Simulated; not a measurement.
Values are calculated unless marked as measured or tabulated.
Neutral fermium, 100 electrons, occupied as [Rn] 5f11.5 7s2 7p0.5 (fractional occupations, a model configuration). Code: a radial shooting solver on a logarithmic mesh with Libxc functionals. Model: scalar-relativistic Kohn-Sham, r2SCAN, spin-polarised, spherical densities, finite nucleus; open shells are filled with parallel spins first (spin-orbit coupling, left out, can overturn this in heavy ions); meta-GGA in the generalised Kohn-Sham scheme; Fermi nuclear charge, rms radius 5.89 fm (estimated from 0.836 A^(1/3) + 0.57 fm).

Unscreened Slater integrals over Kohn-Sham orbitals (cm^-1). They are taken over the spin-up orbitals.

integral    value
F0(7p,7p)   35936
F2(7p,7p)   19308
F0(7p,7s)   41560
G1(7p,7s)   22115
F0(7p,5f)   46905
F2(7p,5f)  5346.2
G2(7p,5f)  1241.9
G4(7p,5f)  1088.7
F0(7p,6p)   46123
F2(7p,6p)  8243.9
G0(7p,6p)  1286.3
G2(7p,6p)  1717.8
F0(7s,7s)   52802
F0(7s,5f)   67844
G3(7s,5f)  3013.9
F0(7s,6p)   65896
G1(7s,6p)  5887.7
F0(5f,5f)  185570
F2(5f,5f)   91392
F4(5f,5f)   59528
F6(5f,5f)   43671
F0(5f,6p)  143090
F2(5f,6p)   61427
G2(5f,6p)   38937
G4(5f,6p)   28801
F0(6p,6p)  125350
F2(6p,6p)   68268

Derived for the open shells (J is the average intra-shell exchange parameter used in DFT+U). 5f: F4/F2 = 0.651, F6/F2 = 0.478, J = (286 F2 + 195 F4 + 250 F6)/6435 = 7562 cm^-1. 7p: J = F2/5 = 3862 cm^-1.

The run behind this took 0.44 s of wall time on one thread (processor not recorded).
